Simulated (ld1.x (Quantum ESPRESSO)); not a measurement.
The numbers below are computed, except where a source is named.
**Hardness and transferability of assorted potentials**

Generated with ld1.x 7.5 (TM, RRKJ, ultrasoft, PAW), atompaw 4.2 or ONCVPSP 4.0.1. The cutoff is in Ry: for ld1.x and atompaw files where the sum of valence levels is converged to 10 mRy in a Bessel basis, for ONCV files where the hardest occupied wave has 1 mHa per electron of residual kinetic energy. The error is the largest all-electron minus pseudo excitation energy over each file’s own test configurations (ionisations up to +4, promotions, holes and added fractions of an electron), all of which were solved. The labels leave out finer settings (local radius, basis sizes, second energies), which also bear on the numbers. Spin-polarised tests are not counted. The rows are a selection from randomly drawn settings: files with unsolved tests, undetermined cutoffs or missed reference levels are left out.

A true bound ghost makes a file unfit for plane-wave use even where its test errors are small: the radial tests pick states by their node count and pass the ghost by.

| element | potential | cutoff (Ry) | largest error (meV) | bound ghosts |
| --- | --- | --- | --- | --- |
| Ni | TM, PBE, scalar-relativistic, rc 1.60/3.85/1.20 (spd), local smoothed, core correction no, reference 3d8.5 4s1.5 4p0 | 160 | +70 | none |
| Ge | TM, BP86, scalar-relativistic, rc 1.45/1.85/1.05 (spd), local p, core correction no, reference 3d10 4s2 4p2 | 230 | -893 | none |
| In | TM, PBEsol, scalar-relativistic, rc 1.80/3.05 (sp), local smoothed, core correction yes, reference 5s2 5p1 | 21 | -230 | none |
| Te | TM, PBE, fully relativistic, rc 1.35/2.40 (sp), local s, core correction yes, reference 5s1.5 5p4.5 | 50 | -145 | p1/2 |
| At | PAW, PBE, scalar-relativistic, rc 1.70/2.35/1.15 (spd), local smoothed, core correction yes, reference 5d10 6s2 6p5 | 90 | -69 | s |
| Fr | TM, PBE, scalar-relativistic, rc 3.70/5.86/4.25 (spd), local s, core correction yes, reference 7s1 7p0 | 6 | -22 | none |
| Np | TM, LDA (PZ), scalar-relativistic, rc 1.68/2.95/3.05/1.40 (spdf), local s, core correction yes, reference 5f4 6s2 6p6 6d1 7s0 7p0 | 110 | +415 | none |
| Cm | TM semilocal, PBEsol, scalar-relativistic, rc 3.20/3.70/2.55/1.05 (spdf), local p, core correction no, reference 5f7 6d1 7s1.5 7p0 | 180 | -238 | none |

(1) Fill in the row for N: PAW, Wu–Cohen, scalar-relativistic, rc 1.10/1.35/1.30 (spd), local smoothed, core correction yes, reference 2s2 2p3.

## Answers

(1) cutoff 35 Ry, largest error -9.4 meV, bound ghosts: none.

Time and hardware: 9 timed runs behind this took 0.98 to 4.2 s of wall time each (median 1.9 s), on one thread (processor not recorded).
